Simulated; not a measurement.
Results of a calculation; reference values are marked as such.
Q: The astatine ion At2+, [Hg] 6p3. Level of theory: non-relativistic Kohn-Sham, LDA (Slater exchange, Perdew-Wang correlation), spin-polarised, spherical densities, point nucleus (a radial shooting solver on a logarithmic mesh with Libxc functionals). Every spin shell is full or empty, so the densities are truly spherical. Functionals are evaluated on that one density, not self-consistently. Rank these orbital-free kinetic functionals by their error against the exact value of the orbitals, and give that value: Thomas-Fermi, von Weizsacker, TF + vW, LC94, APBEK, Perdew 92, Thakkar, Pearson, LKT, PG1, DePristo-Kress, Ernzerhof.

A: Exact: 21254.0 hartree. From best to worst, with 100 (|E| - |E exact|)/|E exact| (equal figures are ties): LC94 +0.03, APBEK +0.06, DePristo-Kress -0.19, Ernzerhof -0.46, Perdew 92 -0.66, Thakkar -0.79, Pearson -0.81, Thomas-Fermi -4.51, PG1 +12.11, LKT +15.55, TF + vW +30.15, von Weizsacker -65.34.

Timing: the calculation behind this took 0.3 s of wall time on one thread (processor not recorded).
